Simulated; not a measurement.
Species: the potassium ion K2+. Configuration: [Ne] 3s2 3p5. Calculated with a radial shooting solver on a logarithmic mesh with Libxc functionals: scalar-relativistic Kohn-Sham, exchange-only r2SCAN, spin-polarised, spherical densities, finite nucleus; open shells are filled with parallel spins first; meta-GGA in the generalised Kohn-Sham scheme; Fermi nuclear charge, rms radius 3.4349 fm.

Radial electron density D(r) = 4 pi r^2 rho(r):

```
   r/bohr * D(r) (the largest magnitude, 22.9, reaches the edge; | marks zero)
 0.002982 |*
 0.003362 |*
 0.003761 | *
  0.00424 | *
 0.004781 |  *
  0.00539 |  *
 0.006078 |   *
 0.006798 |    *
 0.007665 |     *
 0.008642 |       *
 0.009744 |        *
  0.01099 |          *
  0.01239 |             *
  0.01385 |               *
  0.01562 |                  *
  0.01761 |                     *
  0.01986 |                         *
  0.02239 |                             *
  0.02504 |                                 *
  0.02824 |                                     *
  0.03184 |                                         *
   0.0359 |                                             *
  0.04047 |                                                *
  0.04527 |                                                   *
  0.05104 |                                                    *
  0.05755 |                                                    *
  0.06489 |                                                   *
  0.07316 |                                                 *
  0.08183 |                                              *
  0.09226 |                                           *
    0.104 |                                        *
   0.1173 |                                      *
   0.1322 |                                     *
   0.1491 |                                      *
   0.1668 |                                         *
    0.188 |                                             *
    0.212 |                                                 *
    0.239 |                                                    *
   0.2695 |                                                      *
   0.3015 |                                                     *
   0.3399 |                                                 *
   0.3832 |                                          *
   0.4321 |                                 *
   0.4872 |                         *
   0.5449 |                  *
   0.6144 |             *
   0.6927 |           *
    0.781 |           *
   0.8806 |             *
    0.985 |              *
    1.111 |              *
    1.252 |             *
    1.412 |           *
    1.592 |        *
    1.795 |      *
    2.007 |   *
    2.263 | *
    2.552 |*
    2.877 *
    3.244 *
    3.629 *
    4.091 *
    4.613 *
```

D(r) has 3 maxima, at r = 0.0553, 0.272, 1.08 bohr, and minima at 0.131, 0.727 bohr, inside which lie 2.16, 10.35 electrons.

The run behind this needed 0.14 s on one thread (processor not recorded).
